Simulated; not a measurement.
One start relaxed at several levels (unnamed code in def2-TZVP with def2 ECPs; no orbitals frozen; the program runs unrestricted): NbH, multiplicity 5.

```xyz
2

Nb    -0.0108    -0.0081    -0.9820
H      0.0108     0.0081     0.9820
```
Charge 0, spin multiplicity 5.

MP2 started from a stationary point reached with r2SCANh/def2-TZVP with def2 ECPs; CCSD(T) started from a stationary point reached with r2SCANh/def2-TZVP with def2 ECPs. Bonds are judged by distance (1.2 times the sum of covalent radii, 1.32 for bridging hydrogen, 1.5 where pieces are held stiffly; atoms across a flat four-ring of two O, N, S or halogen bridges, and doubly bridged s-block atoms, are not joined).

The multiplicity alone is fixed; the levels may sit in different spatial states.

```json
[
 {"level": "r2SCANh", "first stationary point": "minimum", "lowering from it (kcal/mol)": "0.0", "final structure": "same bonds", "point group": "C∞v", "Nb–H bonds (Å)": "1.765", "lowest mode (cm⁻¹)": "1729", "rough cost (core-s, shared machine)": "60"},
 {"level": "CAM-B3LYP", "first stationary point": "minimum", "lowering from it (kcal/mol)": "0.0", "final structure": "same bonds", "point group": "C∞v", "Nb–H bonds (Å)": "1.776", "lowest mode (cm⁻¹)": "1719", "rough cost (core-s, shared machine)": "30"},
 {"level": "MP2", "first stationary point": "minimum", "lowering from it (kcal/mol)": "0.0", "final structure": "same bonds", "point group": "C∞v", "Nb–H bonds (Å)": "1.751", "lowest mode (cm⁻¹)": "1809", "rough cost (core-s, shared machine)": "20 (from a pre-relaxed start)"},
 {"level": "CCSD(T)", "first stationary point": "minimum", "lowering from it (kcal/mol)": "0.0", "final structure": "same bonds", "point group": "C∞v", "Nb–H bonds (Å)": "1.773", "lowest mode (cm⁻¹)": "1736", "rough cost (core-s, shared machine)": "200 (from a pre-relaxed start)"}
]
```

No other multiplicity that converged ends lower. Spin–orbit coupling is left out, which matters for heavy atoms.
r2SCANh: At the end point <S²> = 6.02.
CAM-B3LYP: At the end point <S²> = 6.01.
MP2, CCSD(T): At the end point <S²> of the reference = 6.03.
CCSD(T): Frozen orbitals beyond the core potentials: 0.
